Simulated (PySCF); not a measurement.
Computed with TPSSh-D3(BJ)/def2-TZVP // PBE-D3(BJ)/def2-SVP (PySCF). Gas-phase values, no solvent. One relaxed conformer stands for a flexible species; it need not be the lowest. 

Reference species: [Zr(NH2)4] (neutral, multiplicity 1).

```
Quantity               Result
-------------------  --------
coordination number         4
LUMO                 -0.35 eV
```

Changed species: [Zr(NH2)3(OCH3)] (1 of 4 NH2 replaced by OCH3; the reference has 0 of 4 NH2 replaced by OCH3).

What does the change do to the coordination number and LUMO?

the coordination number hardly moves; the LUMO goes up by 0.13 eV, to -0.22 eV.
